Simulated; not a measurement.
Reactions of C2H6ClNSi (`N=C([SiH3])CCl`).

Isolated molecules relaxed with PBE0-D4/def2-TZVP; ΔE leaves out vibrations. CCSD(T)/CBS is the MP2 limit (def2-TZVPP, def2-QZVPP) plus CCSD(T) − MP2 in def2-TZVPP, frozen cores. This one scheme is used for every species. Double bonds are as drawn, so ΔE can hold a change between cis and trans. Elements past krypton have def2 core potentials. For Ge, In outer-core shells are correlated without core-valence functions, which leaves a few kJ/mol of doubt a bond. Scalar relativity is left out up to krypton. Each species was taken in one conformer, which may not be the lowest.

```
                                                                         reaction  HF/CBS(def2) (kJ/mol)  CCSD/CBS(def2) (kJ/mol)  CCSD(T)/CBS(def2) (kJ/mol)
     `N=C([SiH3])CCl` + `[OH][Al]([F])[SH]` → `[F][Al]([SH])[O][SiH3]` + `N=CCCl`                   -155                     -127                        -122
     `N=C([SiH3])CCl` + `[SiH3][NH][GeH3]` → `[SiH3][N]([SiH3])[GeH3]` + `N=CCCl`                    -79                      -74                         -73
                            `N=C([SiH3])CCl` + `C=NC` → `C/N=C\CCl` + `N=C[SiH3]`                     14                       20                          22
                                `N=C([SiH3])CCl` + `BS` → `BSC(=N)[SiH3]` + `CCl`                      6                        2                          -1
   `N=C([SiH3])CCl` + `[OH][In]([OH])[OH]` → `[OH][In]([OH])[O][SiH3]` + `N=CCCl`                   -142                     -118                        -113
                          `N=C([SiH3])CCl` + `O[Si]F` → `F[Si]O[SiH3]` + `N=CCCl`                   -139                     -114                        -110
`N=C([SiH3])CCl` + `N=[C]1[CH2][GeH2]1` → `[SiH3]/N=[C]1/[CH2][GeH2]1` + `N=CCCl`                    -74                      -64                         -64
            `N=C([SiH3])CCl` + `F[SiH]1CN1` → `F[Si@H]1N[C@@H]1[SiH3]` + `N=CCCl`                    -18                      -18                         -18
                                  `N=C([SiH3])CCl` + H₂S → `N=C([SiH3])S` + `CCl`                     -1                        0                          -1
```

Largest T1 diagnostic: 0.017, for `[OH][In]([OH])[OH]`.

Wall-clock times of runs on species here (3 to 13 atoms): PBE0-D4/def2-TZVPP single point (22 runs), 0.25 to 5 s each; MP2/def2-QZVPP single point (17 runs), 11 to 39 s each; PBE0-D4/def2-TZVP relaxation (22 runs), 0.6 s to 2.6 min each; PBE0-D4/def2-TZVP vibrational analysis (17 runs), 2.9 s to 4.6 min each. They ran on 2 to 4 threads of various AMD EPYC, Arm Neoverse and Intel Xeon processors (where recorded). Some hosts were shared with other jobs. The program was a development build.
